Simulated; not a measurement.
Results of a calculation; reference values are marked as such.
Species: Tb0.5+. Configuration: [Xe] 4f7 5d1.5 6s2 (fractional occupations, a model configuration).

Code: a radial shooting solver on a logarithmic mesh with Libxc functionals. Model: scalar-relativistic Kohn-Sham, SCAN, spin-unpolarised, spherical densities, finite nucleus; meta-GGA in the generalised Kohn-Sham scheme; Fermi nuclear charge, rms radius 5.06 fm.

Energy parts (hartree):
| part | energy |
|---|---|
| total | -11709.1989 |
| kinetic | 12601.7921 |
| electron-nucleus | -28572.1204 |
| Hartree | 4517.1426 |
| exchange-correlation | -256.0132 |

Orbitals (lengths in bohr, moments of r in powers of bohr):
| orbital | occ. | eigenvalue (hartree) | <r> | <1/r> |
|---|---|---|---|---|
| 1s | 2 | -1908.984 | 0.02151 | 73.09 |
| 2s | 2 | -317.8837 | 0.09145 | 16.99 |
| 2p | 6 | -282.3902 | 0.08089 | 15.81 |
| 3s | 2 | -71.48691 | 0.2390 | 6.252 |
| 3p | 6 | -60.46219 | 0.2379 | 5.861 |
| 3d | 10 | -46.10420 | 0.2167 | 5.551 |
| 4s | 2 | -14.89659 | 0.5399 | 2.631 |
| 4p | 6 | -11.23535 | 0.5711 | 2.420 |
| 4d | 10 | -6.19773 | 0.6186 | 2.139 |
| 4f | 7 | -0.73089 | 0.7932 | 1.622 |
| 5s | 2 | -2.21618 | 1.284 | 1.034 |
| 5p | 6 | -1.30534 | 1.492 | 0.8780 |
| 5d | 1.5 | -0.26052 | 2.370 | 0.5534 |
| 6s | 2 | -0.28403 | 3.541 | 0.3566 |

The highest occupied level is 5d at -7.089 eV. The density falls to 0.001 e/bohr^3 at r = 4.96 bohr. The electron density at the nucleus is 7.201e+05 e/bohr^3 (large components only). Summed over all electrons, <r^2> = 71.29 bohr^2, which gives a Langevin (diamagnetic) susceptibility term of -56.5 x 10^-6 cm^3/mol.

The run behind this took 0.19 s on one thread (processor not recorded).
